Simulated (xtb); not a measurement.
ClIn (SMILES [Cl][In]), singlet, at a GFN2-xTB geometry (such geometries of metal compounds can be far from the true shape), atoms displaced at random by about 0.06 Å a coordinate; GFN2-xTB in xtb.

This input is right and runs as meant.

xtb was given this input:
```
$ xtb mol.xyz --gfn 2 --chrg 0 --uhf 0 --opt --json

# file mol.xyz
2

In    -0.10010407    -0.07802986    -0.64783655
Cl     0.04179401     0.03113873     1.67559098
```

It converges to -5.86701 Eh.

Edit:
```diff
-$ xtb mol.xyz --gfn 2 --chrg 0 --uhf 0 --opt --json
+$ xtb mol.xyz --gfn 2 --chrg 0 --uhf 0 --opt --optimise --json
```

**Question.** What happens when this is run?

**Answer.** An option is misspelt. The program ignores the option; the run is otherwise unchanged.

Edit:
```diff
-$ xtb mol.xyz --gfn 2 --chrg 0 --uhf 0 --opt --json
+$ xtb mol.xyz --gfn 3 --chrg 0 --uhf 0 --opt --json
```

**Question.** What happens when this is run?

**Answer.** --gfn 3 names no method. The program accepts it and gives the same energy as the correct input, -5.86701 Eh, so here the slip does no harm.

Edit:
```diff
-$ xtb mol.xyz --gfn 2 --chrg 0 --uhf 0 --opt --json
+$ xtb mol.xyz --gfn 2 --chrg 0 --uhf 0 --opt --alpb tolluene --json
```

**Question.** What happens when this is run?

**Answer.** The solvent name is misspelt. The program stops before any SCF cycle: `-1- solv_model_loadInternalParam: solvent: 'tolluene' is not parametrized`.
